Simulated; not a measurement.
# Worked example: CH4MgO2 + C2H6O → Mg(OH)2 + C3H8O

Species: CH4MgO2 `C[O][Mg][OH]`, singlet; C2H6O (ethanol) `CCO`, singlet; Mg(OH)2, singlet; C3H8O (methoxyethane) `CCOC`, singlet. The partners trade CH3 for H; both sit on O, so the bond types are kept.

Shapes, held fixed at every level: PBE0-D4/def2-TZVP. Flexible molecules stand in one conformer, not always the lowest. Programs: an electronic-structure code. Electronic energies: no zero-point or thermal term.

At CCSD(T)/def2-TZVPP; 1 Eh = 2625.50 kJ/mol:

```
species  energy (Eh)
CH4MgO2  -390.592132
  C2H6O  -154.800182
Mg(OH)2  -351.373866
  C3H8O  -194.026377
```

Question: Work out ΔE of the reaction at this level.

Answer: 
1. Products less reactants: (-351.373866) + (-194.026377) − [(-390.592132) + (-154.800182)] = -0.007929 Eh = -20.8 kJ/mol.

Other levels give -21.2 (wB97M-V/def2-TZVPP) to -7.1 kJ/mol (HF/def2-SVP). No measured value is set beside it here. Outer-core shells of Mg are correlated in most correlated rows, in sets that cover them unevenly.

Run times: 19 timed runs behind this (inputs of 5 to 12 atoms) needed 0.55 s to 5.2 min of wall time each (median 7 s), on 2 to 4 threads of AMD EPYC 7R13 or Arm Neoverse V1 (where recorded), plus one NVIDIA H100 GPU for one of the runs. Some hosts and some GPUs were shared, so the times are rough. The program was a development build.
